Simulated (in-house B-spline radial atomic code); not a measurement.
A run on Mo VI (Mo5+) (an excited or competing configuration) that did not converge. Method: scalar-relativistic (X2C) wB97X, spin-polarised, spherical fractional occupations, exact exchange averaged over the configuration, Fermi nucleus of rms radius 4.4091 fm; computed with a B-spline radial code for spherical atoms.

Command:
```bash
python run_scf.py task.json out
```
Settings (nuclear radius in fm, mass in u):
```
Z                42
configuration    [Kr] 5s1
hamiltonian      x2c
method           wb97x
spin_polarised   True
nucleus          fermi
rms_radius       4.4091
atomic_mass      97.9054
speed_of_light   137.035999084
exact_exchange   averaged over the configuration
```

First and last ten iterations of the last attempt (damped for 15 steps, keeping 80 % of the old Fock matrix, then DIIS):
```
 iter        energy (Eh)    residual
    1       -4037.593688    5.34e-01
    2       -4041.784189    2.36e-01
    3       -4042.226108    1.59e-01
    4       -4042.442218    1.06e-01
    5       -4042.547414    7.61e-02
    6       -4042.598530    5.63e-02
    7       -4042.623394    4.20e-02
    8       -4042.635534    3.14e-02
    9       -4042.641501    2.37e-02
   10       -4042.644461    1.79e-02
  111       -4042.647554    1.36e-06
  112       -4042.647554    1.27e-06
  113       -4042.647554    1.84e-06
  114       -4042.647554    2.15e-06
  115       -4042.647554    2.55e-06
  116       -4042.647554    8.90e-07
  117       -4042.647554    1.08e-06
  118       -4042.647554    9.25e-07
  119       -4042.647554    1.73e-06
  120       -4042.647554    1.10e-06
 not converged after 120 iterations
```

The smallest residual met was 6.5e-07; the threshold is about 4e-07. Over the last five steps the energy moves by less than 1e-08 hartree, but the orbitals didn't meet the threshold. Cost of the run: 8.9 s on 1 thread of AMD EPYC 9R45 96-Core Processor, on a shared host.
